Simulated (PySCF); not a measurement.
Ligand exchange on a metal centre used in film growth or etching (Ta OH-CH3). Gas-phase values, no solvent. One relaxed conformer stands for each flexible species; it need not be the lowest.

The numbers are results of B3LYP-D3(BJ)/def2-TZVP // TPSS-D3(BJ)/def2-SVP in PySCF 2.14.0, not measurements. B3LYP has the VWN-RPA correlation part, as in Gaussian. 

| species | charge on the central atom (Mulliken) (e) | HOMO–LUMO gap (eV) | LUMO (eV) | mean distance from the central atom to its bonded neighbours (Å) |
|---|---|---|---|---|
| 0 of 5 OH replaced by CH3 ([Ta(OH)5]) | 1.58 | 7.11 | -1.19 | 1.938 |
| 2 of 5 OH replaced by CH3 ([Ta(OH)3(CH3)2]) | 1.42 | 6.18 | -0.81 | 2.033 |
| 3 of 5 OH replaced by CH3 ([Ta(OH)2(CH3)3]) | 1.35 | 5.59 | -1.26 | 2.089 |
| 4 of 5 OH replaced by CH3 | 1.25 | 4.87 | -1.90 | 2.143 |
